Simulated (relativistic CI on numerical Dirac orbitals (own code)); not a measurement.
Radial Dirac CI calculation of Hf LII.

Command:

```sh
python run_levels.py task.json out
```

Input:

```
atom Hf  Z=72  charge=51  electrons=21
nucleus A=180  rms_radius_fm=5.3470
hamiltonian dirac-coulomb  breit=on  qed=on  c_scale=10
orbitals kli  potential=per-configuration
slater_scale 1
correlation none
mixing on
grid step=0.0125 r_max=2.5
scf mixing=0.4 start=green max_iterations=150 tolerance=2e-08 node_fill=0.05
configurations
  [Ar] 3d3
  [Ne] 3s2 3p5 3d4
  [Ne] 3s 3p6 3d4
end
```

Output:

```
SCF 1: [Ar] 3d3
 iter      energy (Ha)   residual   last orbital (Ha)
    1    -11901.048727   5.34e+00   -236.18119
    2    -11945.095283   3.13e+00   -207.20133
    3    -11967.375877   8.92e-02   -170.91042
    4    -11967.407067   4.61e-02   -171.53324
    5    -11967.412023   1.17e-03   -171.07731
    6    -11967.412029   2.09e-04   -171.06806
    7    -11967.412030   5.96e-07   -171.06586
    8    -11967.412030   1.35e-07   -171.06587
    9    -11967.412030   8.63e-09   -171.06587
SCF 2: [Ne] 3s2 3p5 3d4
 iter      energy (Ha)   residual   last orbital (Ha)
    1    -11888.918624   5.39e+00   -236.18119
    2    -11934.243705   3.15e+00   -206.93896
    3    -11957.112584   9.41e-02   -170.39692
    4    -11957.148877   5.09e-02   -171.06866
    5    -11957.155008   1.90e-04   -170.56331
    6    -11957.155011   2.77e-05   -170.56142
    7    -11957.155011   1.08e-06   -170.56103
    8    -11957.155011   2.39e-08   -170.56104
    9    -11957.155011   1.25e-08   -170.56104
SCF 3: [Ne] 3s 3p6 3d4
 iter      energy (Ha)   residual   last orbital (Ha)
    1    -11880.699591   5.40e+00   -236.18119
    2    -11926.958005   3.16e+00   -206.87287
    3    -11950.222446   9.56e-02   -170.31836
    4    -11950.266609   3.99e-02   -170.93718
    5    -11950.269333   1.07e-03   -170.48731
    6    -11950.269326   2.63e-04   -170.47987
    7    -11950.269323   6.71e-07   -170.47713
    8    -11950.269323   1.30e-07   -170.47713
    9    -11950.269323   1.19e-08   -170.47713
orbital energies (Ha): 2s -481.8270  2p1/2 -467.5201  2p3/2 -467.1500  3s -187.0097  3p1/2 -181.0715  3p3/2 -180.9812  3d3/2 -171.0906  3d5/2 -171.0659
configuration averages (Ha): Dirac-Coulomb, Breit, QED
  3s2 3p6 3d3                 -11967.412030    0.129407    5.074901
  3s2 3p5 3d4                 -11957.155011    0.128212    5.060942
  3s 3p6 3d4                  -11950.269323    0.128768    5.015921
levels: no., configuration, term, J, E (cm-1), weight
   1 3s2 3p6 3d3            4F   3/2              0.0  1.00
   2 3s2 3p6 3d3            4F   5/2           1816.4  1.00
   3 3s2 3p6 3d3            4F   7/2           4290.6  1.00
   4 3s2 3p6 3d3            4F   9/2           7362.4  1.00
   5 3s2 3p6 3d3            4P   1/2         112847.0  1.00
   6 3s2 3p6 3d3            4P   3/2         113697.6  0.99
   7 3s2 3p6 3d3            4P   5/2         115801.6  1.00
   8 3s2 3p6 3d3            2G   7/2         122166.4  1.00
   9 3s2 3p6 3d3            2G   9/2         124803.0  0.99
  10 3s2 3p6 3d3            2P   1/2         160797.7  1.00
  11 3s2 3p6 3d3            2P   3/2         161393.0  0.85
  12 3s2 3p6 3d3            2H   9/2         164314.1  0.99
  13 3s2 3p6 3d3            2H   11/2        166295.6  1.00
  14 3s2 3p6 3d3            2D   3/2         173761.4  0.86
lowest total energy -11962.920224 Ha
end: converged
```

Against the reference input this run has: speed of light × 10. The reference run ends at -12688.632787 Ha with Breit and QED terms. With a changed speed of light or nuclear radius the levels are not those of the real ion, and the QED model is not rescaled.

Run time about 0.18 s of CPU on one thread of Neoverse-N1 (shared host).
